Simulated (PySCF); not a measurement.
Someone meant to run PBE0/6-31G, IEF-PCM(water) run with PySCF on HF₃Ge (SMILES [F][GeH]([F])[F]), singlet, at a GFN2-xTB geometry.

Here is a job for PySCF.
```python
from pyscf import gto, scf, dft, solvent

mol = gto.M(
    atom='''
Ge    0.089235   -0.094909    0.254493
F    -0.992782    1.211913    0.346163
F     1.341003    0.454142   -0.754747
F    -0.726556   -1.263663   -0.670409
H     0.549507   -0.584447    1.567165
''',
    basis='6-31g',
    charge=0,
    spin=0,
    verbose=3,
)

mf = dft.RKS(mol)
mf.xc = 'pbe0'
mf = mf.PCM()
mf.with_solvent.method = 'IEFPCM-SMD'
mf.with_solvent.eps = 78.3553
mf.kernel()
```

What the program printed (banner, timings and long lists left out):

```
WARN: PCM is an experimental feature. It is still in testing.
Features and APIs may be changed in the future.

Traceback (most recent call last):
  File "input.py", line 22, in <module>
  File "<string>", line 2, in kernel
  File "site-packages/pyscf/scf/hf.py", line 2099, in scf
  File "site-packages/pyscf/scf/hf.py", line 132, in kernel
  File "site-packages/pyscf/solvent/_attach_solvent.py", line 88, in get_veff
  File "site-packages/pyscf/solvent/ddcosmo.py", line 764, in kernel
  File "site-packages/pyscf/solvent/pcm.py", line 470, in _get_vind
  File "site-packages/pyscf/solvent/pcm.py", line 445, in build
RuntimeError: Unknown implicit solvent model: IEFPCM-SMD
```

Question: Diagnose this run.

Answer: The model's name is misspelt. The run stops with an error: `RuntimeError: Unknown implicit solvent model: IEFPCM-SMD`. Mend: 'IEF-PCM'.
```diff
 mf = mf.PCM()
-mf.with_solvent.method = 'IEFPCM-SMD'
+mf.with_solvent.method = 'IEF-PCM'
 mf.with_solvent.eps = 78.3553
```
The mended run converges to -2376.27899 Eh.
